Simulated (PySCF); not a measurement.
# NQR parameters of `[CH3][Mo-]1234(<-[N]#[O+])(<-[N]#[O+])<-[cH]5[cH]->1[cH]->2[cH-]->3[cH]->45`, C₆H₈MoN₂O₂

Geometry:
```tsv
atom	x (Å)	y (Å)	z (Å)
Mo1	0.219	0.319	-0.556
C2	0.041	1.304	1.580
C3	1.194	0.479	1.587
C4	0.769	-0.874	1.438
C5	-0.646	-0.874	1.342
C6	-1.102	0.465	1.428
H7	0.031	2.389	1.678
H8	2.223	0.819	1.691
H9	1.413	-1.752	1.408
H10	-1.275	-1.753	1.211
H11	-2.140	0.794	1.390
N12	1.730	0.192	-1.538
O13	2.767	0.140	-2.064
N14	-0.445	1.668	-1.558
O15	-0.873	2.608	-2.095
C16	-0.850	-1.272	-1.573
H17	-0.467	-2.262	-1.277
H18	-0.722	-1.166	-2.660
H19	-1.928	-1.230	-1.348
```

Calculated values (PySCF 2.14.0): field gradients with picture change, PBE0/pcSseg-1 (x2c-TZVPall-2c with s functions decontracted on Mo), 2c X2C, spin–orbit coupling included (SNSO), gas phase, finite nuclei, structure from PBE0-D3(BJ)/def2-SVP.

Quadrupole moments (barn): 95Mo -0.022, 17O -0.02558, 14N 0.02044. Density functionals give field gradients at transition metals only roughly, most of all for d10 centres.

(1) Give Vzz, the asymmetry η and eQq/h.

(2) What do the heavy atoms' gradients become without picture change?

Answers

(1) 
```csv
nucleus,atoms,Vzz (au),η,eQq/h (MHz)
95Mo,Mo1,-0.483,0.99,2.50
17O,O13/O15,-1.485,0.41,8.93
14N,N12/N14,0.652,0.34,3.13
```

(2) 
```csv
atoms,with picture change,without
Mo1,-0.483,0.453
```

Vzz in au. Without picture change the untransformed operator acts on decoupled orbitals, whose amplitude near the nucleus is too large, though p and d parts of opposite sign can make the total fall.

Timing: the PySCF run behind this (19 atoms in its input) took 12 min on one thread of Arm Neoverse V2, with a peak memory of 2.2 GiB. The host was shared with other jobs.
